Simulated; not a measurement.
Ag(pzH)(OH) (C₃H₅AgN₂O), relaxed as a singlet with RKS r2SCAN-D4/def2-SVP, starting from the GFN2-xTB geometry. Force threshold 0.02 eV/Å.

In the def2 sets Ag takes a core potential; there is no spin–orbit coupling. The relaxation made no stability test and no search for a lower SCF solution. No other spin state of charge 0 was run. Another isomer (singlet) lies 0.24 eV lower at PBE0-D4/def2-TZVP; other spin states weren't run for this one.

Start:

```xyz
12

Ag   -0.7509    1.6695    1.3728
C     1.2130   -0.5293    0.1254
C     1.2372   -1.5315   -0.8486
C     0.0415   -1.4036   -1.5163
N     0.0860    0.1582    0.0555
N    -0.6155   -0.3816   -0.9430
O    -1.8559    2.9023    2.4833
H     1.9573   -0.2852    0.8563
H     2.0159   -2.2416   -1.0304
H    -0.3707   -1.9572   -2.3350
H    -1.5230   -0.0137   -1.1836
H    -1.4347    3.6138    2.9636
```

```
         step  energy (eV)  largest force component (eV/Å)  SCF passes
            1  -12208.7413                           1.507          21
            2  -12208.8466                           0.625          21
 3 (rejected)  -12208.8416                           1.160          22
            4  -12208.8630                           0.212          21
            5  -12208.8681                           0.255          21
            6  -12208.8748                           0.063          20
 7 (rejected)  -12208.8745                           0.139          23
            8  -12208.8752                           0.033          24
            9  -12208.8773                           0.029          20
10 (rejected)  -12208.8570                           1.147          22
           11  -12208.8782                           0.036          21
12 (rejected)  -12208.8774                           0.315          21
13 (rejected)  -12208.8768                           0.119          22
           14  -12208.8785                           0.008          23
           15  -12208.8787                           0.074          22
           16  -12208.8790                           0.069          21
17 (rejected)  -12208.8778                           0.179          22
           18  -12208.8791                           0.010          24
19 (rejected)  -12208.8791                           0.084          22
           20  -12208.8792                           0.011          23
```

Force components are those of the run's own axes.

End:

```csv
atom,x (Å),y (Å),z (Å)
Ag1,-0.832,1.525,1.440
C2,1.153,-0.568,0.221
C3,1.261,-1.463,-0.861
C4,0.067,-1.328,-1.555
N5,-0.024,0.068,0.190
N6,-0.665,-0.405,-0.891
O7,-1.678,2.813,2.663
H8,1.862,-0.352,1.019
H9,2.094,-2.118,-1.104
H10,-0.310,-1.811,-2.455
H11,-1.591,-0.051,-1.110
H12,-1.336,3.691,2.442
```

By distances, no bond broke or formed. The bond that changes most is Ag1–N5, from 2.17 to 2.08 Å (atoms count from 1).

The force fell under the threshold at step 14, but the optimiser went on. No frequencies were taken in this run, so the end may be a saddle point.

Run time 42 s (4 threads of Arm Neoverse V2 on a shared host).
